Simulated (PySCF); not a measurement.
## Ionising InAt

PBE0; In cc-pVDZ-PP with ECP28, At cc-pVDZ-PP with ECP60; scalar-relativistic core potentials (PySCF 2.14). Neutral (UKS): singlet (closed shell), Re = 2.874 Å, ωe = 153 cm⁻¹, De = 3.41 eV, HOMO -6.62 eV, LUMO -1.96 eV.

InAt⁺ (UKS): doublet (π ↑), Re = 3.396 Å, ωe = 74.1 cm⁻¹. The energies at the minima are -452.70479 hartree for InAt and -452.39330 for InAt⁺.

Problem. Work out the adiabatic ionisation energy, without and with harmonic zero-point energies (1 hartree = 27.2114 eV, 1 eV = 8065.5 cm⁻¹), and the change of the bond length.

Solution. At PBE0: 0.31149 hartree = 8.476 eV between the minima; the zero-point term (74.1 − 153.0)/2 cm⁻¹ = -0.005 eV makes it 8.471 eV. Re changes by +52.2 pm against the neutral. Minus the HOMO energy is 6.62 eV, -1.86 eV from the value between the minima; self-interaction puts the Kohn–Sham level too high, less so with exact exchange. The electron leaves a π orbital, and the ion is left as a loose complex of an ion and an atom.

Spin–orbit coupling is left out, which matters for elements this heavy, above all for dissociation energies. States were picked by a PBE0 search and need not be the measured ground states.
